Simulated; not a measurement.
Results at the PBE0-D4/def2-TZVP geometry: HOMO energy (B3LYP/def2-TZVPP) -7.00 eV; LUMO energy (PBE0/def2-TZVPP) -0.89 eV; HOMO–LUMO gap (PBE0/def2-TZVPP) 6.35 eV.

**Question.** Which molecule gave them?
A. `[AlH2][N]1C[SiH2]1`
B. `N=[C]([AlH2])[SiH3]`
C. `C1COC1`
D. `[AlH2][CH]1N[SiH2]1`

**Answer.** A. The others give `C1COC1`: -6.91, 1.39, 8.53; `N=[C]([AlH2])[SiH3]`: -6.34, -2.31, 4.22; `[AlH2][CH]1N[SiH2]1`: -6.19, -1.12, 5.29.

B3LYP here is the variant with VWN-RPA as its local correlation; programs differ in this.

Wall times of runs on species here: PBE0-D4/def2-TZVP vibrational analysis (4 runs), 60 s to 2.9 min each. They ran on 2 to 4 threads of Arm Neoverse V2 or Intel Xeon 6975P-C. Shared hosts; development build.
